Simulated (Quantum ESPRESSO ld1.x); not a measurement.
Values are calculated unless marked as measured or tabulated.
The mendelevium ion Md99+, 2 electrons, occupied as [He] (the NIST ground configuration).

Level of theory: Dirac Kohn-Sham, relativistic LDA (MacDonald-Vosko exchange, VWN5 correlation), spin-unpolarised, spherical densities, point nucleus (ld1.x of Quantum ESPRESSO 7.5).

Energy parts (hartree):
total: -12037.37
kinetic: 17688.56
electron-nucleus: -29861.66
Hartree: 164.60
exchange-correlation: -28.86

Orbitals (lengths in bohr, moments of r in powers of bohr; r(90%) holds 90 % of the orbital's charge):
orbital  occ.  eigenvalue (hartree)  r(90%)      <r^4>  small-component weight
1s1/2       2            -5934.5632  0.0220  1.152e-07                1.60e-01

The highest occupied level is 1s1/2 at -161488 eV. The density falls to 0.001 e/bohr^3 at r = 0.09 bohr.

Timing: the calculation behind this took 0.6 s of wall time on one thread of Intel Xeon at 2.6 GHz. The host was shared, so the time is rough.
